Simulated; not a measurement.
Reactions of C$_{2}$H$_{6}$FMgN (`C[N](C)[Mg][F]`).

Calculated with an electronic-structure code (gas phase, PBE0-D4/def2-TZVP geometries, no zero-point term in ΔE). CCSD(T)/CBS adds triple-zeta CCSD(T) − MP2 to the extrapolated MP2 energy (def2 sets, frozen cores). This one scheme is used for every species, atoms too. DFT in def2-TZVPP. No spin–orbit coupling; open shells (•) take unrestricted orbitals. Spin–orbit coupling would lower the free atoms: a little for C, F. Elements past krypton have def2 core potentials. Bonds to Br, Ge, Hf, In, Mg are less sure, by a few kJ/mol each and by 10 to 20 or more in all where they break to atoms, as the def2 sets lack core-valence functions. Scalar relativity is left out up to krypton. One conformer a species, not always the lowest.

| reaction | ωB97X-V (kJ/mol) | HF/CBS(def2) (kJ/mol) |
| --- | --- | --- |
| `C[N](C)[Mg][F]` + `[OH][MgH]` → `[OH][Mg][F]` + `C[N](C)[MgH]` | 4 | 3 |
| `C[N](C)[Mg][F]` + `[OH][GeH2][GeH3]` → `C[N](C)[MgH]` + `[OH][GeH]([F])[GeH3]` | 93 | 91 |
| `C[N](C)[Mg][F]` → F• + `C[N](C)[Mg]`• | 590 | 418 |
| `C[N](C)[Mg][F]` + HCl → `[F][Mg][Cl]` + `CNC` | -160 | -186 |
| `C[N](C)[Mg][F]` + CH₄ → `[CH3][Mg][N](C)C` + H–F | 202 | 218 |
| `C[N](C)[Mg][F]` + H–F → `[F][Mg][F]` + `CNC` | -139 | -155 |
| `C[N](C)[Mg][F]` + `[CH3][Hf]([OH])([F])[Br]` → `[F][Mg][Br]` + `C[N](C)[Hf]([CH3])([OH])[F]` | -67 | -66 |
| `C[N](C)[Mg][F]` + `C[CH2][In]([Cl])[Cl]` → `C[CH2][Mg][F]` + `C[N](C)[In]([Cl])[Cl]` | 50 | 57 |
| `C[N](C)[Mg][F]` → 2 C• + F• + 6 H• + Mg (atom) + N• | 3951 | 2841 |
| `C[N](C)[Mg][F]` + `[CH3][Ge][NH2]` → `[CH3][Mg][N](C)C` + `[NH2][Ge][F]` | 53 | 59 |

**Question.** Give the CCSD(T)/CBS values in the same order. (An estimate is asked.)

**Answer.** The program gave: 4, 105, 608, -153, 192, -130, -63, 49, 3957, 59 kJ/mol.

Largest T1 diagnostic: 0.015, for `C[N](C)[Hf]([CH3])([OH])[F]`.

Wall times of runs on species here (2 to 17 atoms): PBE0-D4/def2-TZVPP single point (22 runs), 0.15 to 12 s each on 2 to 4 threads, plus one NVIDIA H100 GPU for 3 of the runs; PBE0-D4/def2-TZVP vibrational analysis (21 runs), 1.2 s to 3.7 min each on 2 to 4 threads, plus one NVIDIA H100 GPU for 3 of the runs. They ran on various AMD EPYC, Arm Neoverse and Intel Xeon processors (where recorded). Some hosts and some GPUs were shared with other jobs. The program was a development build.
